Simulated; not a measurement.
Reaction (ligand exchange at a B–C bond): `BCN(B)C` + `CC(C)N` → `BNC(C)C` + `BN(C)C`

Isolated molecules relaxed with PBE0-D4/def2-TZVP; ΔE leaves out vibrations. CCSD(T)/CBS adds triple-zeta CCSD(T) − MP2 to the extrapolated MP2 energy (def2 sets, frozen cores). DFT in def2-TZVPP. B3LYP here is the variant with VWN-RPA as its local correlation; programs differ in this. One conformer a species, not always the lowest.

`BCN(B)C`:

Z-matrix (Å, degrees):
```
C
N 1 1.449
B 1 1.548 2 119.1
H 1 1.098 2 110.8 3 134.7
H 1 1.113 2 109.5 3 -112.1
C 2 1.446 1 114.0 3 151.7
B 2 1.386 1 122.7 3 -33.8
H 3 1.197 1 118.4 2 164.3
H 3 1.194 1 121.5 2 -22.8
H 6 1.096 2 110.9 1 -62.4
H 6 1.089 2 109.9 1 177.3
H 6 1.096 2 110.9 1 57.1
H 7 1.197 2 119.1 1 -177.4
H 7 1.198 2 119.1 1 1.7
```

`CC(C)N`:

```xyz
13

C    -0.515   -1.246    0.331
C    -0.078    0.037   -0.350
C    -0.296    1.242    0.547
N     1.341   -0.060   -0.673
H    -0.359   -2.111   -0.320
H     0.064   -1.403    1.245
H    -1.576   -1.210    0.589
H    -0.702    0.171   -1.251
H    -1.350    1.347    0.812
H     0.018    2.165    0.051
H     0.288    1.136    1.465
H     1.512   -0.842   -1.293
H     1.654    0.775   -1.153
```

`BNC(C)C`:

```xyz
15

B     1.116   -1.994    0.143
N     0.260   -1.015   -0.326
C     0.037    0.305    0.235
C     0.419    1.387   -0.763
C    -1.403    0.459    0.699
H     1.770   -1.771    1.123
H     1.180   -3.037   -0.441
H    -0.295   -1.196   -1.151
H     0.697    0.378    1.104
H     0.281    2.382   -0.333
H     1.461    1.282   -1.069
H    -0.207    1.324   -1.660
H    -1.657   -0.307    1.435
H    -1.565    1.441    1.149
H    -2.094    0.362   -0.145
```

`BN(C)C`:

```xyz
12

B     0.228   -1.445   -0.596
N     0.028   -0.179   -0.074
C     0.139    1.032   -0.856
C    -0.313    0.068    1.309
H     0.115   -2.394    0.126
H     0.509   -1.557   -1.755
H    -0.805    1.587   -0.852
H     0.398    0.785   -1.884
H     0.913    1.692   -0.445
H    -1.274    0.591    1.386
H    -0.382   -0.875    1.847
H     0.444    0.696    1.792
```

```
             level  ΔE (kJ/mol)  difference from CCSD(T)/CBS
            PBE-D4       -164.3                         -2.5
           PBE0-D4       -162.1                         -0.3
          B3LYP-D4       -166.6                         -4.8
             B3LYP       -167.2                         -5.4
     HF/def2-TZVPP       -159.3                          2.5
CCSD(T)/def2-TZVPP       -164.1                         -2.3
     HF/def2-QZVPP       -159.1                          2.7
    MP2/def2-QZVPP       -164.4                         -2.6
     MP2/CBS(def2)       -163.6                         -1.8
    CCSD/CBS(def2)       -160.0                          1.8
       CCSD(T)/CBS       -161.8                            0
```

Largest T1 diagnostic among the species: 0.013.

In def2-TZVPP, CCSD(T) changes the Hartree–Fock value by −4.7 kJ/mol (the triples alone add −1.7 kJ/mol) and MP2 changes it by −6.5 kJ/mol.

CCSD(T)/CBS has its own doubt, a few kJ/mol and more with outer-core shells, so smaller differences from it don't rank the levels.

Wall-clock times of runs on species here (12 to 15 atoms): PBE0-D4/def2-TZVPP single point (4 runs), 2.2 to 6 s each; PBE-D4/def2-TZVPP single point (4 runs), 2.1 to 6.5 s each; B3LYP-D4/def2-TZVPP single point (4 runs), 3.4 to 9.5 s each; MP2/def2-QZVPP single point (4 runs), 19 to 55 s each; PBE0-D4/def2-TZVP vibrational analysis (3 runs), 1.7 to 5 min each; CCSD(T)/def2-TZVPP single point (4 runs), 1.7 to 11 min each. They ran on 2 to 4 threads of Arm Neoverse V2 (where recorded). Some hosts were shared with other jobs. The program was a development build.
